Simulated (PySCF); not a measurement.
Structure problem from calculated spectra and properties.

Formula: C6H16O2Sn.

| Quantity | Value |
| --- | --- |
| 1H NMR | chemical shifts (computed TMS as zero) by class: 5.84 (2 H), 4.15 (2 H), 1.18 (12 H) ppm [GIAO PBE0/pcSseg-1 (def2-TZVP on Sn)] |
| Triplet | lowest triplet excitation (Tamm–Dancoff): 5.22 eV [TDA B3LYP/def2-SVPD] |
| Dipole | 0.47 D [B3LYP/def2-SVPD] |
| Polarisability | 123.6 au [B3LYP/def2-SVPD] |
| UV, first state | lowest singlet excitation: 5.60 eV (221 nm, f = 0.017) [TDDFT B3LYP/def2-SVPD] |
| 13C NMR | chemical shifts (computed TMS as zero) by class: 67.1 (2 C), 27.4 (4 C) ppm [GIAO PBE0/pcSseg-1 (def2-TZVP on Sn)] |
| NMR, other nuclei | isotropic shieldings of nuclei other than C and H, by class: 248 (2 O) ppm [GIAO PBE0/pcSseg-1 (def2-TZVP on Sn)] |
| Rotational structure | rotational constants A, B, C: 1.130, 0.712, 0.506 GHz [PBE0-D3(BJ)/def2-SVP] |

Gas-phase values; electronic properties from PySCF, density fitting. Levels stand in brackets. Isolated species at its PBE0-D3(BJ)/def2-SVP geometry (one conformer only). Atoms past krypton carry effective core potentials; spin–orbit coupling is left out. NMR classes are plain means over equivalent atoms (diastereotopic ones count apart unless rotation or inversion swaps them), as if these changed places fast.

Question: Give a SMILES that accounts for the data.

Answer: 6 carbons fall into 2 classes; from least to most shielded: carbon bonded to 2 C, O and H (67.1 ppm, 2 C), carbon bonded to C and 3 H (27.4 ppm, 4 C). Hydrogen classes from least to most shielded: 2 H on a tin bonded to 2 O and 2 H (5.84 ppm), 2 H on 2 like atoms (carbon bonded to 2 C, O and H) (4.15 ppm), 12 H on 4 like atoms (carbon bonded to C and 3 H) (1.18 ppm, a mean of values up to 0.5 ppm apart in this geometry). The other shieldings belong to: 248 ppm, oxygen bonded to C and Sn. By its constants the optimised geometry is an asymmetric top. Structure: `[SnH2]([O]C(C)C)[O]C(C)C` (SnH2(OiPr)2). Computed isomers that give other values at the same levels: `C[CH2][Sn]([CH2]C)([O]C)[O]C` (smallest rotational constant: 0.792 GHz; this holds for the one conformer computed). The assignments are read from this structure; whether some other isomer fits the data as well wasn't checked. NMR values of atoms bound to Sn lack the spin–orbit term that these neighbours bring.

Wall-clock times with 25 atoms in the input: PBE0/pcSseg-1 Sn:def2-TZVP NMR shielding, 1.8 min; TDDFT B3LYP/def2-SVPD, 3.7 min; PBE0-D3(BJ)/def2-SVP geometry optimisation (2 runs), 16 min each. They ran on one thread of AMD EPYC or Arm Neoverse V1. The times give a sense of scale, and aren't a controlled comparison. The hosts were shared with other jobs, which can slow a run.
